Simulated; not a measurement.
The numbers below are computed, except where a source is named.
Minus the highest occupied eigenvalue as an estimate of the ionisation energy, Ar to Ar17+. The LB94 potential has the -1/r tail that LDA and GGA lack but no energy functional. Code: a radial shooting solver on a logarithmic mesh with Libxc functionals. Model: Dirac Kohn-Sham, LB94 model potential, spin-unpolarised, spherical densities, finite nucleus; open shells fill j = l - 1/2 first; Fermi nuclear charge, rms radius 3.4274 fm.

Ar: configuration [Ar]; HOMO 3p3/2; -e(HOMO) (eV) 15.672; <r> (bohr) 1.66; IE, NIST (eV) 15.760; kind exp.
Ar+: configuration [Ne] 3s2 3p5; HOMO 3p3/2; -e(HOMO) (eV) 28.031; <r> (bohr) 1.56; IE, NIST (eV) 27.630; kind exp.
Ar2+: configuration [Ne] 3s2 3p4; HOMO 3p3/2; -e(HOMO) (eV) 41.790; <r> (bohr) 1.47; IE, NIST (eV) 40.74; kind semi-emp.
Ar3+: configuration [Ne] 3s2 3p3; HOMO 3p3/2; -e(HOMO) (eV) 56.797; <r> (bohr) 1.40; IE, NIST (eV) 59.6; kind semi-emp.
Ar4+: configuration [Ne] 3s2 3p2; HOMO 3p1/2; -e(HOMO) (eV) 73.260; <r> (bohr) 1.33; IE, NIST (eV) 74.8; kind semi-emp.
Ar5+: configuration [Ne] 3s2 3p1; HOMO 3p1/2; -e(HOMO) (eV) 90.588; <r> (bohr) 1.27; IE, NIST (eV) 91.29; kind exp.
Ar6+: configuration [Ne] 3s2; HOMO 3s1/2; -e(HOMO) (eV) 125.40; <r> (bohr) 1.18; IE, NIST (eV) 124.4; kind semi-emp.
Ar7+: configuration [Ne] 3s1; HOMO 3s1/2; -e(HOMO) (eV) 145.28; <r> (bohr) 1.13; IE, NIST (eV) 143.46; kind semi-emp.
Ar8+: configuration [Ne]; HOMO 2p3/2; -e(HOMO) (eV) 415.32; <r> (bohr) 0.370; IE, NIST (eV) 422.6; kind semi-emp.
Ar9+: configuration [He] 2s2 2p5; HOMO 2p3/2; -e(HOMO) (eV) 475.03; <r> (bohr) 0.359; IE, NIST (eV) 479.8; kind semi-emp.
Ar10+: configuration [He] 2s2 2p4; HOMO 2p3/2; -e(HOMO) (eV) 537.53; <r> (bohr) 0.348; IE, NIST (eV) 540; kind semi-emp.
Ar11+: configuration [He] 2s2 2p3; HOMO 2p3/2; -e(HOMO) (eV) 602.73; <r> (bohr) 0.338; IE, NIST (eV) 619.0; kind semi-emp.
Ar12+: configuration [He] 2s2 2p2; HOMO 2p1/2; -e(HOMO) (eV) 673.55; <r> (bohr) 0.326; IE, NIST (eV) 685.5; kind semi-emp.
Ar13+: configuration [He] 2s2 2p1; HOMO 2p1/2; -e(HOMO) (eV) 743.94; <r> (bohr) 0.317; IE, NIST (eV) 755.1; kind semi-emp.
Ar14+: configuration [He] 2s2; HOMO 2s1/2; -e(HOMO) (eV) 848.71; <r> (bohr) 0.362; IE, NIST (eV) 855.5; kind semi-emp.
Ar15+: configuration [He] 2s1; HOMO 2s1/2; -e(HOMO) (eV) 911.66; <r> (bohr) 0.356; IE, NIST (eV) 918.38; kind theory
Ar16+: configuration [He]; HOMO 1s1/2; -e(HOMO) (eV) 4085.6; <r> (bohr) 0.0848; IE, NIST (eV) 4120.7; kind theory
Ar17+: configuration 1s1; HOMO 1s1/2; -e(HOMO) (eV) 4350.8; <r> (bohr) 0.0833; IE, NIST (eV) 4426.2; kind theory

Reference values: NIST Atomic Spectra Database (exp. = measured, semi-emp. = semi-empirical, theory = theoretical value adopted there). Spin polarisation and multiplet splitting are left out.

Beside tabulated values, note that spin-unpolarised runs miss the spin-polarisation part of the exchange energy of open shells.

Timing: 18 timed runs behind this needed 0.02 to 5.8 s of wall time each (median 0.06 s), on one thread (processor not recorded).
